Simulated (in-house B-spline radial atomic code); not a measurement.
Radial electron density of neutral uranium, [Rn] 5f3 6d1 7s2. Level of theory: scalar-relativistic (X2C) PBE0, spin-polarised, spherical fractional occupations, Fermi nucleus of rms radius 5.8571 fm; calculated with a radial B-spline atomic code at the basis-set limit.

Caution: exact exchange at fractional occupations of open shells leaves self-interaction of up to several eV.

One-electron X2C: radii and densities carry no picture-change correction, so inner-shell <1/r> comes out high (for 1s by about 2 % at Z = 33, 5 % at 54, 10 % at 75, 30 % at 118) and <r> low.

Columns: r (bohr), 4πr²n(r) (electrons per bohr), bar.

```
0.000217    6.306 ##
0.000275    8.495 ##
0.000349    11.36 ###
0.000442    15.04 ####
 0.00056    19.78 #####
 0.00071    25.84 ######
0.000899    33.45 ########
 0.00114    42.94 ##########
 0.00144    54.27 #############
 0.00183    67.99 #################
 0.00232    83.41 ####################
 0.00293    99.67 ########################
 0.00372    116.1 ############################
 0.00471    130.2 ################################
 0.00597    139.7 ##################################
 0.00756    142.2 ###################################
 0.00958    136.9 #################################
  0.0121    126.5 ###############################
  0.0154    117.2 #############################
  0.0195    118.4 #############################
  0.0247    135.6 #################################
  0.0313    162.7 ########################################
  0.0396    180.4 ############################################
  0.0502    172.3 ##########################################
  0.0636    148.6 ####################################
  0.0805    143.5 ###################################
   0.102    165.6 ########################################
   0.129    170.1 #########################################
   0.164    131.5 ################################
   0.207    105.3 ##########################
   0.263    120.5 #############################
   0.333    116.9 #############################
   0.422    74.16 ##################
   0.535     44.7 ###########
   0.677    38.49 #########
   0.858    29.22 #######
    1.09    17.58 ####
    1.38    11.65 ###
    1.74    7.925 ##
    2.21    4.261 #
     2.8    2.046 
    3.55    1.151 
     4.5   0.6696 
     5.7   0.2897 
    7.22   0.0809 
    9.14   0.0137 
    11.6 0.001245 
    14.7 6.086e-05
```

On this grid the curve has 4 maxima, near 0.00756, 0.0396, 0.129, 0.263 bohr.

The 5f up radial function P(r) = rR(r), positive near the nucleus:

| r (bohr) | P |
| --- | --- |
| 0.0195 | 0.001236 |
| 0.0313 | 0.006008 |
| 0.0502 | 0.02575 |
| 0.0805 | 0.09097 |
| 0.129 | 0.2399 |
| 0.207 | 0.4057 |
| 0.333 | 0.2904 |
| 0.535 | -0.2713 |
| 0.858 | -0.8014 |
| 1.38 | -0.7932 |
| 2.21 | -0.458 |
| 3.55 | -0.1751 |
| 5.7 | -0.04478 |
| 9.14 | -0.006101 |

The run behind this needed 0.73 s (wall time) on one thread (processor not recorded).
